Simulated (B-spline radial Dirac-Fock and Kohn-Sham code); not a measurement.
## Internal conversion coefficients of U at 94.9 keV

Z = 92 (uranium), transition energy 94.9 keV. These are calculated numbers from a radial atomic solver; the model is a Dirac-Hartree-Slater potential of the neutral atom with a Latter tail (no hole, which puts coefficients of high multipoles low close above an edge), finite nucleus with surface currents. The K shell is not open to conversion at this energy. Subshells that would emit electrons below 1 keV are left out.

The run's input, task.json:

```json
{"items": [{
  "Z": 92,
  "q": 0,
  "cfg": [[1, 0, 2], [2, 0, 2], [2, 1, 6], [3, 0, 2], [3, 1, 6], [3, 2, 10], [4, 0, 2], [4, 1, 6], [4, 2, 10], [4, 3, 14], [5, 0, 2], [5, 1, 6], [5, 2, 10], [5, 3, 3], [6, 0, 2], [6, 1, 6], [6, 2, 1], [7, 0, 2]],
  "A": 238,
  "rrms": 5.8571,
  "do": "conversion",
  "gamma": [94.9],
  "edges": {"L1": 21757.0, "L2": 20948.0, "L3": 17166.0, "M1": 5548.0, "M2": 5182.0, "M3": 4303.0, "M4": 3728.0, "M5": 3552.0, "N1": 1439.0, "N2": 1271.0, "N3": 1043.0, "N4": 778.3, "N5": 736.2, "N6": 388.2, "N7": 377.4, "O1": 321.0, "O2": 257.0, "O3": 192.0, "O4": 102.8, "O5": 94.2}
}]}
```

Launch: `python xray2_run.py task.json out`

```
subshell  electron energy (keV)    E4      E5       M2    M3     M4
      L1                  73.14   120    1280     48.8   411   3190
      L2                  73.95  2990   34600     5.42  55.9    531
      L3                  77.73  1670   18700     13.5   780  16000
      M1                  89.35  48.0     590     13.1   133   1280
      M2                  89.72  1040   14000     1.62  19.2    212
      M3                  90.60   541    6530     3.97   250   5940
      M4                  91.17   195    7870   0.0702  4.17    128
      M5                  91.35   181    6050  0.00386  3.42    481
   total                         7540  103000     93.4  1810  30800
```

Question: For a pure M3 transition, what fraction of decays emits a photon?

Answer: 1/(1 + α) = 0.000552 with the total α = 1810; the total includes the outer subshells that are not listed.
